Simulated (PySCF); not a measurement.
The vertical singlet excitations below were computed for one of the candidates. Method used: TDDFT B3LYP/def2-SVPD, vertical, gas phase, core orbitals frozen in the response in PySCF. Geometries: PBE0-D3(BJ)/def2-SVP, one conformer each. Relativistic effects are left out although some hold elements past zinc.

| state | E (eV) | f |
| --- | --- | --- |
| S1 | 6.67 | 0.121 |
| S2 | 6.79 | 0.028 |
| S3 | 7.04 | 0.018 |
| S4 | 7.10 | 0.034 |
| S5 | 7.14 | 0.116 |
| S6 | 7.20 | 0.137 |
| S7 | 7.37 | 0.0087 |
| S8 | 7.42 | 0.030 |
| S9 | 7.56 | 0.013 |
| S10 | 7.57 | 0.012 |

Problem. Which candidate is it? All have the formula C4H12GeSi.
A. `[C@H]1([SiH2][GeH3])C[C@H]1C`
B. `C1(CC1)[SiH2][CH2][GeH3]`
C. `C=[C](C)[Ge@H]([CH3])[SiH3]`
D. `[SiH3][CH2][GeH2][CH]1CC1`
E. `C=C[CH2][GeH2][CH2][SiH3]`

Solution. A. Its S1 lies at 6.67 eV; the nearest of the others has S1 at 7.08 eV. S1 is HOMO→LUMO (92%). Löwdin shares by element: HOMO germanium 26%, carbon 25% or more, silicon 21% (atoms not listed hold the other 28%); LUMO germanium 38%, hydrogen 21% or more, silicon 13% (atoms not listed hold the other 28%). At the same level the other candidates give, for their lowest levels:
- `[SiH3][CH2][GeH2][CH]1CC1`: 7.08 eV (f 0.009); 7.24 eV (f 0.017); 7.37 eV (f 0.007); 7.51 eV (f 0.125); 7.75 eV (f 0.004); T1 6.90 eV; HOMO -7.79, LUMO 0.11 eV
- `C=C[CH2][GeH2][CH2][SiH3]`: 6.15 eV (f 0.087); 6.33 eV (f 0.052); 6.49 eV (f 0.257); 6.86 eV (f 0.049); 6.97 eV (f 0.001); T1 4.20 eV; HOMO -6.86, LUMO -0.28 eV
- `C=[C](C)[Ge@H]([CH3])[SiH3]`: 6.11 eV (f 0.164); 6.30 eV (f 0.008); 6.49 eV (f 0.060); 6.62 eV (f 0.032); 6.65 eV (f 0.104); T1 4.23 eV; HOMO -7.01, LUMO -0.38 eV
- `[GeH3][CH2][SiH2]C1CC1`: 7.20 eV (f 0.004); 7.25 eV (f 0.006); 7.45 eV (f 0.007); 7.49 eV (f 0.147); 7.75 eV (f 0.018); T1 7.01 eV; HOMO -7.92, LUMO 0.07 eV

The values belong to the conformer `[CH3:1][C@@H:2]1[CH2:3][C@@H:4]1[SiH2:5][GeH3:6]`: C3–C4–Si5–Ge6 -146°.
Triplets come from the Tamm–Dancoff approximation.

Without π bonds the low states are Rydberg-like; a valence basis with one diffuse set may place them up to an eV too high.

Time and hardware: 5 timed runs behind this (TDDFT B3LYP/def2-SVPD; inputs of 18 atoms) took 82 s to 11 min of wall time each (median 5.4 min), on one thread of various Arm Neoverse processors. The hosts were shared with other jobs.
